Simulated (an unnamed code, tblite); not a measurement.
Removing and adding an electron: Si(NCO)4 (SiC4N4O4). Total charge 0; singlet. Geometry: r2SCAN-D4/def2-SVP. The unnamed code, gas phase; energy differences of separate SCF runs; the oxidised species was run as a doublet alone; the reduced species was run as a doublet alone.

```xyz
13

Si    0.000    0.000    0.000
N     1.203   -1.183    0.165
C     2.045   -2.033    0.290
O     2.864   -2.858    0.410
N     0.655    1.370   -0.754
C     1.103    2.351   -1.287
O     1.540    3.303   -1.805
N    -0.589    0.425    1.532
C    -0.992    0.736    2.621
O    -1.385    1.037    3.680
N    -1.268   -0.612   -0.943
C    -2.156   -1.054   -1.624
O    -3.020   -1.482   -2.285
```

The xTB rows come from tblite. B3LYP takes the VWN-RPA correlation. Single mean-field runs in def2-TZVP are fitted with def2-universal-jkfit. HOMO above LUMO, or a gap near zero within one spin, warns that the state may not be the lowest or that an electron is smeared out.

| level | −HOMO (eV) | vertical IE (eV) | −LUMO (eV) | vertical EA (eV) | HOMO–LUMO gap (eV) | IE − EA (eV) | remarks |
| --- | --- | --- | --- | --- | --- | --- | --- |
| GFN2-xTB | 12.72 | 15.07 | 7.13 | 4.77 | 5.59 | 10.30 | – |
| PBE-D4/def2-TZVP | 7.72 | 10.00 | 1.57 | -0.58 | 6.15 | 10.59 | HOMO above zero (-1 doublet), gap within one spin near zero (+1 doublet), gap within one spin near zero (-1 doublet) |
| B3LYP-D4/def2-TZVP | 8.88 | 10.62 | 0.84 | -0.79 | 8.05 | 11.41 | HOMO above zero (-1 doublet) |

(1) Estimate the rows for GFN1-xTB, PBE0-D4/def2-TZVP.

Results:

(1) 
| level | −HOMO (eV) | vertical IE (eV) | −LUMO (eV) | vertical EA (eV) | HOMO–LUMO gap (eV) | IE − EA (eV) | remarks |
| --- | --- | --- | --- | --- | --- | --- | --- |
| GFN1-xTB | 13.38 | 15.76 | 7.57 | 5.22 | 5.81 | 10.54 | – |
| PBE0-D4/def2-TZVP | 9.14 | 10.72 | 0.62 | -0.88 | 8.52 | 11.60 | HOMO above zero (-1 doublet) |

Relaxing the oxidised species (r2SCAN-D4/def2-SVP) changes its energy by -0.03 eV at PBE-D4/def2-TZVP, so the adiabatic ionisation energy to this nearest minimum is 9.97 eV. At PBE0-D4/def2-TZVP it is 10.66 eV. The gap within one spin of the relaxed charge 1 doublet nearly closes, so an electron or hole may be smeared out by delocalisation error.     A HOMO above zero means that the electron is unbound at that level or that self-interaction error raises the level; the energy of removing that electron tells which. Raw xTB energy differences between charge states are shifted by several eV; the methods need an empirical correction for them. Sets without diffuse functions give affinities that are too small. A negative affinity means that the extra electron isn't bound; its size then hangs on the basis.

Wall-clock times with 13 atoms in the input: PBE-D4/def2-TZVP single point in the unnamed code (4 runs), 2.4 to 4.8 s each on one NVIDIA H100 GPU, with 2 threads; B3LYP-D4/def2-TZVP single point in the unnamed code (3 runs), 2.3 to 3.5 s each on one NVIDIA H100 GPU, with 2 threads; PBE0-D4/def2-TZVP single point in the unnamed code (3 runs), 2.2 to 6 s each on one NVIDIA H100 GPU, with 2 threads. They ran on 2 threads of AMD EPYC 7R13, plus one NVIDIA H100 GPU. The times give a sense of scale, and aren't a controlled comparison. The hosts and some GPUs were shared, so the times are rough. The unnamed code was a development build.
